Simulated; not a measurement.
Values are calculated unless marked as measured or tabulated.
Valence configurations of No III (all share [Rn]). Code: a radial shooting solver on a logarithmic mesh with Libxc functionals. Model: non-relativistic Kohn-Sham, BLYP, spin-unpolarised, spherical densities, point nucleus; relativity is left out, which matters for an element this heavy. Energies are relative to 5f14; eigenvalues in eV.

valence          E (eV)    e(5f)    e(6d)    e(7p)    e(7s)
5f14              0.000  -28.647        -        -        -
5f13.5 7s0.5      8.501  -33.006        -        -  -14.309
5f12 6d2         38.103  -40.332  -16.965        -        -
5f13.5 7p0.5     10.273  -33.497        -  -11.050        -
5f12 7p2         53.043  -48.357        -  -13.621        -
5f13 6d1         16.912  -34.497  -15.465        -        -
5f10 6d2 7p2     113.27  -60.347  -25.758  -14.249        -
5f9.5 6d2 7p2.5  137.42  -65.482  -28.000  -14.980        -
5f13 7p1         22.488  -38.406        -  -11.971        -
5f11 6d2 7p1     71.490  -50.221  -21.318  -12.707        -

NIST lists [Rn] 5f14 as the ground configuration; this level of theory agrees among the configurations tried. The energies are those of spherical spin-averaged densities, not of single terms. Relativity is left out, which favours d and f over s occupation in heavy atoms.

Timing: 10 timed runs behind this took 0.1 to 0.11 s of wall time each (median 0.1 s), on one thread (processor not recorded).
